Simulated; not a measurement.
Removal energies from the uranium ion U4+, [Rn] 5f2, by Delta-SCF beside the eigenvalue of the level emptied. Method: scalar-relativistic Kohn-Sham, LDA (Slater exchange, Perdew-Wang correlation), spin-polarised, spherical densities, finite nucleus; Fermi nuclear charge, rms radius of each element as measured or else 0.836 A^(1/3) + 0.57 fm; computed with a radial shooting solver on a logarithmic mesh with Libxc functionals. Open shells are filled with parallel spins first.

removed from         final configuration  Delta-SCF (eV)  -eigenvalue (eV)
5f                              [Rn] 5f1          48.116            40.564
6p                          [Hg] 5f2 6p5          63.887            57.926
6s            [Xe] 4f14 5d10 5f2 6s1 6p6          90.686            83.856
5d             [Xe] 4f14 5d9 5f2 6s2 6p6          146.31            136.83

Time and hardware: 5 timed runs behind this took 0.43 to 0.53 s of wall time each (median 0.46 s), on one thread (processor not recorded).
